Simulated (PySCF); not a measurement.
Stepwise substitution at one centre (Al N(CH3)2-I). All species are isolated molecules in the gas phase. One relaxed conformer stands for each flexible species; it need not be the lowest. Strings in code marks are SMILES.

The T1 excitation (TDA) from two functionals at the same geometries (B3LYP-D3(BJ)/def2-SVP), both in PySCF: PBE-D3(BJ)/def2-TZVP and M06-2X/def2-TZVP. Excitations are Tamm–Dancoff values on a coarser integration grid. The basis has no diffuse functions, so Rydberg states are missing or too high.

| species | PBE-D3(BJ)/def2-TZVP (eV) | M06-2X/def2-TZVP (eV) |
|---|---|---|
| 0 of 3 N(CH3)2 replaced by I (`C[N](C)[Al]([N](C)C)[N](C)C`) | 4.01 | 4.89 |
| 1 of 3 N(CH3)2 replaced by I | 3.71 | 4.64 |
| 2 of 3 N(CH3)2 replaced by I | 3.43 | 4.46 |
| 3 of 3 N(CH3)2 replaced by I (`[I][Al]([I])[I]`) | 3.74 | 4.53 |

Over these rows, drawn at random from the members with no instability flagged (it was tested for open shells, ions and some series alone), PBE minus M06-2X: mean -0.91 eV, from -1.02 eV to -0.79 eV.
